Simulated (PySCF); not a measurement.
Isomers of C7H6FNSi, one GFN2-xTB conformer each. Single-point energies are computed at PBE0/pcSseg-1 (PySCF, gas phase, no added dispersion term), electronic only.

Question: Rank them by PBE0/pcSseg-1 energy, lowest first (kJ/mol).
A. `[CH2:1]=[CH:2][SiH2:3]/[C:4]([F:5])=[CH:6]/[C:7]#[C:8][C:9]#[N:10]` with C1–C2–Si3–C4 -130°, C2–Si3–C4–F5 -163°
B. `[N:1]#[C:2][C:3]#[C:4][C@@H:5]1[CH:6]=[CH:7][C@H:8]([F:9])[SiH2:10]1` with C4–C5–C6–C7 -133°, C6–C7–C8–F9 132°, C7–C8–Si10–C5 -13°, C4–C5–Si10–C8 134°
C. `[N:1]#[C:2][SiH2:3]/[CH:4]=[C:5]1[CH:6]=[CH:7][C:8]\1=[CH:9]/[F:10]` with C2–Si3–C4–C5 -11°
D. `N#C/C=C1C=C/C(=C\F)[SiH2]/1`
E. `[CH:1]#[C:2][C@H:3]([F:4])[CH2:5][C:6]#[C:7][SiH2:8][C:9]#[N:10]` with C2–C3–C5–C6 -64°
F. `C1[Si@H](CC=1F)C#CCC#N`

Answer: D (0.0), F (119.6), C (125.0), B (128.7), A (185.7), E (223.0).

As drawn, the lowest has a C=C bond outside aromatic rings, which the highest lacks; the highest has a C≡C bond, which the lowest lacks. Neighbours about 10 kJ/mol apart or less (N#CCC#C[Si@@H]1C=C(F)C1 and N#C[SiH2]/C=C1C=CC\1=C/F; N#C[SiH2]/C=C1C=CC\1=C/F and N#CC#C[C@@H]1C=C[C@H](F)[SiH2]1) can change places with a better method, another conformer or zero-point energy. GFN2-xTB itself gives, in the same order: 0.0, 149.7, 143.4, 73.8, 183.2, 211.9. Both levels put the same isomer lowest; measured from each level's own lowest isomer, the values differ by up to 54.9 kJ/mol (N#CC#C[C@@H]1C=C[C@H](F)[SiH2]1: 73.8 against 128.7).

Question: Which frontier levels, dipoles and rotational constants go with these structures?

Answer: 
```
                         SMILES  HOMO (eV, PBE0/pcSseg-1)  LUMO (eV)  dipole (D)       A, B, C (MHz)
    N#C/C=C1C=C/C(=C\F)[SiH2]/1                     -6.82      -2.44        3.43  3475, 571.6, 493.7
        N#CCC#C[Si@@H]1C=C(F)C1                     -7.76      -0.78        2.49  3947, 375.0, 366.2
       N#C[SiH2]/C=C1C=CC\1=C/F                     -7.10      -1.61        2.98  2767, 533.2, 451.0
N#CC#C[C@@H]1C=C[C@H](F)[SiH2]1                     -8.00      -1.40        5.58  2731, 491.9, 474.6
        C=C[SiH2]/C(F)=C/C#CC#N                     -7.62      -2.35        6.95  3026, 394.9, 353.7
       C#C[C@H](F)CC#C[SiH2]C#N                     -8.37      -0.82        3.78  2448, 409.1, 363.4
```

Timing: 6 timed runs behind this (PBE0/pcSseg-1 NMR shielding; inputs of 16 atoms) took 55 to 87 s of wall time each (median 72 s), on one thread of various Arm Neoverse and Intel Xeon processors. The hosts were shared, so the times are rough.
